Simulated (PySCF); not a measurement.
Bonds (- single, = double, # triple, : aromatic): C1-C2, C2-C3, C2-O4, O4-Si5, Si5-O6. C1 carries H7, H8, H9; C2 carries H10; C3 carries H11, H12, H13; Si5 carries H14, H15; O6 carries H16.

Geometry: GFN2-xTB; GIAO shifts from PySCF 2.14, gas phase, non-relativistic, averaged over equivalent atoms.

At PBE0/def2-SVP (138 basis functions, of the order of 50 core-seconds):
| atoms | δ (ppm) |
| --- | --- |
| C2 | 62.7 |
| C1/C3 | 25.6 |
| O4 | 66.9 |
| O6 | 26.5 |
| Si5 | -42.2 |
| H14/H15 | 5.06 |
| H10 | 4.08 |
| H16 | 1.18 |
| H7/H8/H9/H11/H12/H13 | 1.12 |

Chemical shifts δ = σref − σ; ¹³C (σ = 196.16 ppm) and ²⁹Si (σ = 403.74 ppm) and ¹H (σ = 31.81 ppm) vs TMS; ¹⁷O (σ = 344.62 ppm) vs H2O, all at this level.

Predict the values at revPBE/pcSseg-1 on the same geometry.

## Answers


| atoms | δ at revPBE/pcSseg-1 | change |
| --- | --- | --- |
| C2 | 68.7 | +6.0 |
| C1/C3 | 27.4 | +1.8 |
| O4 | 83.5 | +16.6 |
| O6 | 31.6 | +5.1 |
| Si5 | -38.5 | +3.7 |
| H14/H15 | 5.31 | +0.25 |
| H10 | 4.33 | +0.25 |
| H16 | 1.17 | -0.01 |
| H7/H8/H9/H11/H12/H13 | 1.24 | +0.12 |

Scale: TMS for ¹³C (σ = 182.71 ppm) and ²⁹Si (σ = 336.46 ppm) and ¹H (σ = 31.77 ppm); H2O for ¹⁷O (σ = 334.01 ppm) (reference shieldings calculated alike).

The largest change is at O4 (oxygen bonded to C, Si). Cost: 159 basis functions, roughly 70 core-seconds.

Experimental scales use liquid or dissolved standards, which lie at an offset from isolated H2O (liquid H2O: subtract about 36 ppm).
